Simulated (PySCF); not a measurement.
Si(Cl)2(Me)(SiH3) (CH₆Cl₂Si₂), SMILES Cl[Si]([SiH3])(C)Cl.

Geometry optimised at TPSSh-D3(BJ)/def2-SVP.

Two levels are set side by side: PBE/def2-TZVP (PySCF) and HF/def2-TZVP (PySCF). Same geometry, gas phase. Differences are taken from unrounded values.

```json
[
 {"quantity": "orbital gap (eV)", "HF": "13.81", "PBE": "5.71", "PBE minus HF": "-8.11"},
 {"quantity": "highest occupied level (eV)", "HF": "-10.90", "PBE": "-6.91", "PBE minus HF": "3.98"},
 {"quantity": "lowest empty level (eV)", "HF": "2.92", "PBE": "-1.21", "PBE minus HF": "-4.13"},
 {"quantity": "dipole moment (D)", "HF": "2.26", "PBE": "1.99", "PBE minus HF": "-0.27"},
 {"quantity": "mean polarisability (bohr³)", "HF": "83.5", "PBE": "93.8", "PBE minus HF": "10.3"}
]
```

PBE's occupied levels lie high since its potential decays too fast outside the molecule; exact exchange lowers them and widens the gap. PBE's more diffuse valence density responds more strongly to a field. Differences between two approximate levels are no errors against the true value.

Rough cost on one machine, each run with all the roots and properties that it gave: HF against PBE about 1/3.
